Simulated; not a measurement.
Results of a calculation; reference values are marked as such.
Si+, 13 electrons, occupied as [Ne] 3s2 3p1.

Code: a radial shooting solver on a logarithmic mesh with Libxc functionals. Model: scalar-relativistic Kohn-Sham, r2SCAN, spin-polarised, spherical densities, finite nucleus; open shells are filled with parallel spins first; meta-GGA in the generalised Kohn-Sham scheme; Fermi nuclear charge, rms radius 3.1224 fm.

Energy parts (Ry):
| part | energy |
|---|---|
| total | -579.34274 |
| kinetic | 580.83671 |
| electron-nucleus | -1374.30632 |
| Hartree | 255.22305 |
| exchange-correlation | -41.09617 |

Orbitals (lengths in bohr, moments of r in powers of bohr; <r^-3> diverges for s and p1/2; r(90%) holds 90 % of the orbital's charge):
orbital  occ.  eigenvalue (Ry)    <r^2>  <r^-3>  r(90%)      <r^4>
1s up       1        -132.8107  0.01668       -   0.199  0.0007231
1s down     1        -132.8013  0.01668       -   0.199  0.0007229
2s up       1        -11.24901   0.3817       -   0.890     0.2697
2s down     1        -11.24227   0.3817       -   0.890     0.2690
2p up       3         -7.88344   0.3624   48.38   0.899     0.2937
2p down     3         -7.87109   0.3621   48.33   0.899     0.2918
3s up       1         -1.46765    4.964       -    3.12      39.96
3s down     1         -1.36146    4.930       -    3.11      39.75
3p up       1         -0.89473    6.907   3.034    3.72      80.89
3p down     0         -0.79152    6.818   3.082    3.70      78.00

The highest occupied level is 3p up at -12.173 eV. Summed over all electrons, <r^2> = 19.77 bohr^2, which gives a Langevin (diamagnetic) susceptibility term of -15.7 x 10^-6 cm^3/mol. The density falls to 0.001 e/bohr^3 at r = 3.93 bohr. The spin density at the nucleus is -0.1079 e/bohr^3 (1s -0.0857, 2s 0.0885, 3s -0.1107).

Time and hardware: the run behind this took 0.21 s of wall time on one thread of Arm Neoverse N1. The host was shared with other jobs, which can slow a run.
